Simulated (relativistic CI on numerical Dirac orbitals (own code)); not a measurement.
Energy levels of No⁸³⁺

Method of calculation: Dirac-Coulomb-Breit CI, KLI orbitals optimised for each configuration, a model potential for QED, unscaled Slater integrals (own radial code, finite nucleus).

Configurations in the expansion (outside the closed core [Ne]): 3s2 3p6 3d, 3s2 3p5 3d2, 3s 3p6 3d2, 3s2 3p6 4s, 3s2 3p6 4p, 3s2 3p6 4d, 3s2 3p5 3d 4s, 3s2 3p6 4f, 3s2 3p5 3d 4p, 3p6 3d3, 3p5 3d4, 3p5 3d3 4s. Double excitations out of closed p, d and f shells are left out; levels of such configurations are missing from the list, as are those of other unlisted configurations, and high levels can miss mixing partners. These lack a partner that the ground configuration has and come out too high: 3s2 3p5 3d 4p.

The lowest level is 3s2 3p6 3d 2D_3/2, with 100 % of that term; Hund's rules for 3s2 3p6 3d give 2D with J = 3/2, in agreement.

| No. | Configuration | Term | J | E (10³ cm⁻¹) | % | Landé g | Lifetime (s) |
| --- | --- | --- | --- | --- | --- | --- | --- |
| 1 | 3s2 3p6 3d | 2D | 3/2 | 0.0 | 100 | 0.772 |  |
| 2 | 3s2 3p6 3d | 2D | 5/2 | 2757.9 | 100 | 1.175 | 4.55e-09 |
| 3 | 3s2 3p5 3d2 | 4D° | 3/2 | 3138.7 | 33 | 0.914 | 1.31e-10 |
| 4 | 3s2 3p5 3d2 | 4D° | 1/2 | 3201.4 | 75 | 0.183 | 1.88e-11 |
| 5 | 3s2 3p5 3d2 | 4F° | 5/2 | 3223.2 | 31 | 0.978 | 3.76e-11 |
| 6 | 3s2 3p5 3d2 | 2G° | 7/2 | 3231.8 | 36 | 0.999 | 3.46e-05 |
| 7 | 3s2 3p5 3d2 | 2P° | 3/2 | 3552.9 | 37 | 1.293 | 7.90e-11 |
| 8 | 3s2 3p5 3d2 | 4D° | 5/2 | 5815.5 | 48 | 1.218 | 1.12e-09 |
| 9 | 3s2 3p5 3d2 | 4G° | 9/2 | 5851.2 | 69 | 1.147 | 3.23e-09 |
| 10 | 3s2 3p5 3d2 | 4F° | 7/2 | 5905.6 | 49 | 1.203 | 3.69e-11 |
| 11 | 3s2 3p5 3d2 | 4D° | 3/2 | 5965.0 | 49 | 1.084 | 9.84e-12 |
| 12 | 3s2 3p5 3d2 | 2H° | 11/2 | 5975.6 | 77 | 1.107 | 8.72e-06 |
| 13 | 3s2 3p5 3d2 | 4P° | 5/2 | 5979.2 | 40 | 1.206 | 2.90e-11 |
| 14 | 3s2 3p5 3d2 | 2G° | 7/2 | 6003.9 | 42 | 1.079 | 1.83e-10 |
| 15 | 3s2 3p5 3d2 | 2S° | 1/2 | 6100.4 | 37 | 1.597 | 1.87e-10 |
| 16 | 3s2 3p5 3d2 | 2F° | 7/2 | 6146.6 | 35 | 1.092 | 7.71e-11 |
| 17 | 3s2 3p5 3d2 | 4D° | 5/2 | 6171.2 | 51 | 1.241 | 6.80e-11 |
| 18 | 3s2 3p5 3d2 | 2G° | 9/2 | 6198.1 | 65 | 1.074 | 1.41e-07 |
| 19 | 3s2 3p5 3d2 | 4S° | 3/2 | 6224.0 | 39 | 1.454 | 7.24e-11 |
| 20 | 3s2 3p5 3d2 | 2D° | 3/2 | 6448.0 | 48 | 0.863 | 2.06e-13 |
| 21 | 3s2 3p5 3d2 | 2F° | 5/2 | 6508.4 | 80 | 0.876 | 1.83e-13 |
| 22 | 3s2 3p5 3d2 | 2P° | 1/2 | 6576.8 | 74 | 0.606 | 1.72e-13 |
| 23 | 3s2 3p5 3d2 | 4G° | 11/2 | 8592.3 | 77 | 1.205 | 2.43e-09 |
| 24 | 3s2 3p5 3d2 | 2D° | 5/2 | 8707.1 | 53 | 1.190 | 1.03e-10 |
| 25 | 3s2 3p5 3d2 | 4F° | 9/2 | 8726.2 | 52 | 1.190 | 2.28e-09 |
| 26 | 3s2 3p5 3d2 | 2F° | 7/2 | 8777.5 | 51 | 1.219 | 1.70e-12 |
| 27 | 3s2 3p5 3d2 | 2P° | 1/2 | 8873.6 | 60 | 1.075 | 2.37e-10 |
| 28 | 3s2 3p5 3d2 | 2F° | 7/2 | 9039.9 | 48 | 1.166 | 5.57e-13 |
| 29 | 3s2 3p5 3d2 | 2P° | 3/2 | 9163.3 | 50 | 1.257 | 5.04e-12 |
| 30 | 3s2 3p5 3d2 | 2D° | 5/2 | 9286.6 | 59 | 1.151 | 1.55e-13 |

Energies count from the lowest computed level; ° marks odd parity; lifetimes are radiative, by E1, M1, E2, M2, E3 decay to levels of this space only.

The mean weight of the leading LS term, summed over parents, in these 30 levels is 55 %, and that of the leading jj configuration (from the same eigenvectors) 100 %, so jj coupling describes them better and the LS labels are nominal.

At this charge energies of transitions that change n are usually good to better than 1 %, and those within a shell (Δn = 0) to a few per cent.

LS names give the leading component of a level, which can be under half, so a name can repeat, a term be missing and a line seem to break the LS rules.

Cost: the run behind this took 0.5 s of wall time on one thread of Arm Neoverse V2. The host was shared, so the time is rough.
